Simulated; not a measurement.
Species: the magnesium ion Mg+. Configuration: [Ne] 3s1. Calculated with a radial shooting solver on a logarithmic mesh with Libxc functionals: scalar-relativistic Kohn-Sham, BLYP, spin-polarised, spherical densities, finite nucleus; open shells are filled with parallel spins first; Fermi nuclear charge, rms radius 3.057 fm.

Normalised radial functions P(r) = r R(r), r in bohr:

r,1s down,2p down
0.01249,0.8708,0.0079
0.01419,0.9692,0.0100
0.016,1.0688,0.0126
0.01804,1.1754,0.0158
0.02034,1.2887,0.0198
0.02312,1.4161,0.0251
0.02607,1.5406,0.0314
0.02939,1.6687,0.0391
0.03314,1.7983,0.0486
0.03766,1.9357,0.0610
0.04246,2.0604,0.0754
0.04788,2.1774,0.0929
0.05398,2.2827,0.1140
0.06135,2.3768,0.1411
0.06917,2.4426,0.1715
0.07799,2.4817,0.2075
0.08794,2.4891,0.2495
0.09995,2.4576,0.3017
0.1127,2.3881,0.3579
0.1271,2.2785,0.4212
0.1433,2.1300,0.4915
0.1628,1.9327,0.5734
0.1836,1.7180,0.6555
0.207,1.4836,0.7408
0.2334,1.2404,0.8269
0.2652,0.9847,0.9160
0.2991,0.7605,0.9931
0.3372,0.5613,1.0596
0.3802,0.3937,1.1110
0.4321,0.2532,1.1445
0.4872,0.1567,1.1523
0.5493,0.0902,1.1353
0.6193,0.0479,1.0931
0.7039,0.0221,1.0218
0.7936,0.0096,0.9336
0.8948,0.0038,0.8294
1.009,0.0013,0.7148
1.147,0.0004,0.5882
1.293,0.0001,0.4719
1.458,0.0000,0.3640
1.644,0.0000,0.2689
1.868,0.0000,0.1845
2.106,0.0000,0.1223
2.375,0.0000,0.0760
2.677,0.0000,0.0440
3.043,0.0000,0.0225
3.431,0.0000,0.0109
3.869,0.0000,0.0048
4.362,0.0000,0.0019
4.957,0.0000,0.0006
5.589,0.0000,0.0002
6.302,0.0000,0.0000
7.106,0.0000,0.0000
8.076,0.0000,0.0000
9.106,0.0000,0.0000

1s down: eigenvalue -1269.8 eV, 0 radial nodes, <r> = 0.131 bohr, 90 % of the charge inside 0.234 bohr. 2p down: eigenvalue -55.479 eV, 0 radial nodes, <r> = 0.687 bohr, 90 % of the charge inside 1.17 bohr.

The calculation behind this took 0.2 s on one thread of Arm Neoverse N1. The host was shared, so the time is rough.
